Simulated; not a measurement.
**Which method gave which barrier?**

Saddle point of CH$_{5}$AlOS, singlet (CH₅AlOS ([CH3][Al]([OH])[SH]) → AlHSO ([OH][Al][S]) + CH₄; bonds formed: C2–H4; bonds broken: Al1–C2, S3–H4), PBE0-D4/def2-TZVP structure:

```xyz
9
angstrom
Al -0.4798 -0.5218 -0.6331
C 0.5220 0.5029 0.8904
S -1.2621 -2.0441 0.5181
H -0.2282 -0.6724 1.0744
O -0.2200 0.3116 -2.0717
H 0.6685 0.4033 1.9689
H 0.0507 1.4791 0.7335
H 1.5207 0.4891 0.4413
H -0.5718 0.0524 -2.9219
```

Program: an electronic-structure code. Basis: def2-TZVPP, with def2-QZVPP for the basis limit. Cores are frozen in the correlated methods. Extrapolation: Hartree–Fock as exp(−7.88 √X), correlation as X^−2.97. Four methods, as single points on the PBE0-D4 structures, gave these electronic barriers from the start structure: 1.737, 1.920, 2.035, 2.691 eV.

**Question.** The methods were, in alphabetical order, HF, MP2, PBE-D4, PBE0-D4. Which gave which? (Judge from chemistry; the calculation decides.)

**Answer.** The calculation gives: PBE-D4 1.737; PBE0-D4 1.920; MP2 2.035; HF 2.691 eV. For comparison, CCSD(T) at an estimated basis limit (MP2 extrapolated from triple and quadruple zeta, plus CCSD(T) − MP2 in triple zeta) gives 2.090 eV.

No T1 diagnostic of these runs exceeds 0.016. The start structure is not quite a true minimum (one mode of 33i cm⁻¹). The end structure is not quite a true minimum (one mode of 40i cm⁻¹).

Labels in which every atom is bracketed show which atoms are joined, not bond orders.

For scale, one of the runs: CCSD(T)/def2-TZVPP, 216 basis functions, launched by `dft run in.yaml --threads 4 --pin off --events-out ev --progress --plain --max-ram 9574MiB`. Hardware: 4 CPU threads of an Arm Neoverse V1, shared host. Wall time 52 s; peak host memory 3 GiB.
